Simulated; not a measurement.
Reactions of `C[SiH](F)CCl`.

Isolated molecules relaxed with PBE0-D4/def2-TZVP; ΔE leaves out vibrations. CCSD(T)/CBS is the MP2 limit (def2-TZVPP, def2-QZVPP) plus CCSD(T) − MP2 in def2-TZVPP, frozen cores. This one scheme is used for every species. DFT in def2-TZVPP. B3LYP here is the variant with VWN-RPA as its local correlation; programs differ in this. Triplets are unrestricted, without spin–orbit coupling. Elements past krypton have def2 core potentials. For In, Sn, Te outer-core shells are correlated without core-valence functions, which leaves a few kJ/mol of doubt a bond. Each species was taken in one conformer, which may not be the lowest.

```csv
reaction,ωB97M-V (eV),B3LYP-D4 (eV),HF/CBS(def2) (eV),PBE0-D4 (eV),CCSD(T)/CBS(def2) (eV)
`C[SiH](F)CCl` + H₂S → `C[SiH](S)CCl` + H–F,0.86,0.86,1.12,0.71,0.79
`C[SiH](F)CCl` → `C[SiH2]C(F)Cl`,2.40,2.36,2.54,2.33,2.48
`C[SiH](F)CCl` + CH₄ → `C[SiH](C)CCl` + H–F,1.53,1.56,1.79,1.43,1.49
`C[SiH](F)CCl` + `[SH][In]([Cl])[Cl]` → `C[SiH](S)CCl` + `[F][In]([Cl])[Cl]`,1.30,1.29,1.45,1.25,1.30
`C[SiH](F)CCl` + NH₃ → `N[SiH](F)CCl` + CH₄,-0.69,-0.71,-0.79,-0.65,-0.67
`C[SiH](F)CCl` + H₂O → `O[SiH](F)CCl` + CH₄,-1.16,-1.19,-1.32,-1.09,-1.13
`C[SiH](F)CCl` + `[SiH3][TeH]` → `[SiH3][Te]CCl` + `C[SiH2]F`,0.57,0.50,0.57,0.54,0.47
`C[SiH](F)CCl` + `O[SiH2][SiH2][SnH3]` → `C[SiH](F)[SiH2]O` + `ClC[SiH2][SnH3]`,0.32,0.29,0.27,0.32,0.32
`C[SiH](F)CCl` + PH₃ → `C[SiH](F)P` + `CCl`,-0.16,-0.20,-0.18,-0.26,-0.20
`C[SiH](F)CCl` → `C[SiH](F)Cl` + `[CH2]` (triplet),3.13,3.05,1.50,3.09,3.10
```

Largest T1 diagnostic: 0.014, for `[F][In]([Cl])[Cl]`.

Wall times of runs on species here (2 to 14 atoms): PBE0-D4/def2-TZVPP single point (24 runs), 0.15 to 9.1 s each; PBE0-D4/def2-TZVP vibrational analysis (19 runs), 0.8 s to 11 min each. They ran on 2 to 4 threads of various AMD EPYC, Arm Neoverse and Intel Xeon processors (where recorded). Some hosts were shared, so the times are rough. The program was a development build.
